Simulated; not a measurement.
Problem. The table gives one normalised radial function P(r) = r R(r) of Pa35+ in [Kr] 4d10 4f10 (r in bohr). Calculated with a radial shooting solver on a logarithmic mesh with Libxc functionals: scalar-relativistic Kohn-Sham, SCAN, spin-polarised, spherical densities, finite nucleus; open shells are filled with parallel spins first (spin-orbit coupling, left out, can overturn this in heavy ions); meta-GGA in the generalised Kohn-Sham scheme; Fermi nuclear charge, rms radius 5.6995 fm.

| r | P |
|---|---|
| 0.001999 | 0.0000 |
| 0.002935 | 0.0000 |
| 0.004309 | 0.0000 |
| 0.006377 | 0.0001 |
| 0.009362 | 0.0003 |
| 0.01374 | 0.0012 |
| 0.02018 | 0.0048 |
| 0.02963 | 0.0175 |
| 0.04384 | 0.0608 |
| 0.06437 | 0.1843 |
| 0.0945 | 0.4791 |
| 0.1387 | 1.0106 |
| 0.2053 | 1.6353 |
| 0.3015 | 1.8279 |
| 0.4426 | 1.2816 |
| 0.6498 | 0.4721 |
| 0.9616 | 0.0632 |
| 1.412 | 0.0020 |

Which n and l does it have? It may be an empty orbital.

Solution. n = 4, l = 3: the number of nodes gives n - l - 1 = 0, the rise at small r (about r^(l+1), flatter next to the nucleus through relativity) gives l, and the extent must fit the shell. The curve is that of 4f up; the table hardly tells the two spins apart. 4f up: eigenvalue -1456.1 eV, 0 radial nodes, <r> = 0.330 bohr, 90 % of the charge inside 0.500 bohr.

Timing: the calculation behind this took 0.21 s (wall time) on one thread (processor not recorded).
